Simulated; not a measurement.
All-electron atom: Po61+ in [Ar] 3d5.

Method: non-relativistic Kohn-Sham, TPSS, spin-polarised, spherical densities, point nucleus; open shells are filled with parallel spins first (spin-orbit coupling, left out, can overturn this in heavy ions); meta-GGA in the generalised Kohn-Sham scheme; relativity is left out, which matters for an element this heavy; computed with a radial shooting solver on a logarithmic mesh with Libxc functionals.

Energy parts (eV):
part                      energy
total                 -464340.49
kinetic                464307.88
electron-nucleus      -983804.57
Hartree                 61176.06
exchange-correlation    -6019.85

Orbitals (lengths in bohr, moments of r in powers of bohr; r(max) is where P^2 peaks):
| orbital | occ. | eigenvalue (eV) | r(max) |
|---|---|---|---|
| 1s up | 1 | -87334.35 | 0.01196 |
| 1s down | 1 | -87334.31 | 0.01196 |
| 2s up | 1 | -18200.39 | 0.06468 |
| 2s down | 1 | -18169.31 | 0.06463 |
| 2p up | 3 | -17717.74 | 0.05014 |
| 2p down | 3 | -17695.01 | 0.05008 |
| 3s up | 1 | -7073.347 | 0.1712 |
| 3s down | 1 | -7044.989 | 0.1714 |
| 3p up | 3 | -6868.104 | 0.1602 |
| 3p down | 3 | -6835.643 | 0.1604 |
| 3d up | 5 | -6520.712 | 0.1243 |
| 3d down | 0 | -6476.792 | 0.1246 |
| 4s up | 0 | -3718.043 | 0.3411 |
| 4s down | 0 | -3708.057 | 0.3418 |
| 4p up | 0 | -3626.094 | 0.3336 |
| 4p down | 0 | -3615.031 | 0.3345 |

The highest occupied level is 3d up at -6520.7 eV. The spin density at the nucleus is -20.40 e/bohr^3 (1s -0.97, 2s -65.79, 3s 46.37). For comparison, the ionisation energy in NIST's Atomic Spectra Database is 6557 eV (theoretical). In exact Kohn-Sham theory the highest level is minus the ionisation energy; the functional's error, spin-orbit coupling or QED terms that a run lacks, the filling of open shells and the uncertainty of a tabulated value can all part the two.

Run time: the calculation behind this took 0.09 s on one thread (processor not recorded).
